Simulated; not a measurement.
Reaction (formal exchange of groups at the Si–C bond): `C[SiH2]N[SiH2]F` + BH₃ → `B[SiH2]N[SiH2]F` + CH₄

Computed with an electronic-structure code on PBE0-D4/def2-TZVP structures; ΔE is electronic, products minus reactants. CCSD(T)/CBS adds triple-zeta CCSD(T) − MP2 to the extrapolated MP2 energy (def2 sets, frozen cores). This one scheme is used for every species. Functionals use def2-TZVPP. Each species was taken in one conformer, which may not be the lowest.

```json
{"level": "PBE0-D4", "ΔE (kJ/mol)": "13.6"}
{"level": "SCS-MP2/def2-TZVPP", "ΔE (kJ/mol)": "31.9"}
```

What does CCSD(T)/CBS give? (Best estimate.)

Computed: +23.9 kJ/mol. The listed levels differ from it by -10.3, 8.0 kJ/mol.

Largest T1 diagnostic among the species: 0.012.

The D4 term adds −3.5 kJ/mol with B3LYP and −1.5 kJ/mol with PBE0; it sums over pairs of atoms, weighted by their polarisabilities, and B3LYP, whose exchange is more repulsive, gets the larger term. In def2-TZVPP, CCSD(T) changes the Hartree–Fock value by −25.4 kJ/mol (the triples alone add −3.7 kJ/mol) and MP2 changes it by −19.7 kJ/mol.

B3LYP here is the variant with VWN-RPA as its local correlation; programs differ in this.

CCSD(T)/CBS has its own doubt, a few kJ/mol and more with outer-core shells, so smaller differences from it don't rank the levels.

Wall-clock times of runs on species here (4 to 13 atoms): PBE0-D4/def2-TZVPP single point (4 runs), 0.25 to 3.9 s each; CCSD(T)/def2-TZVPP single point (4 runs), 0.55 s to 4.8 min each. They ran on 2 to 4 threads of Arm Neoverse V1 (where recorded). Some hosts were shared, so the times are rough. The program was a development build.
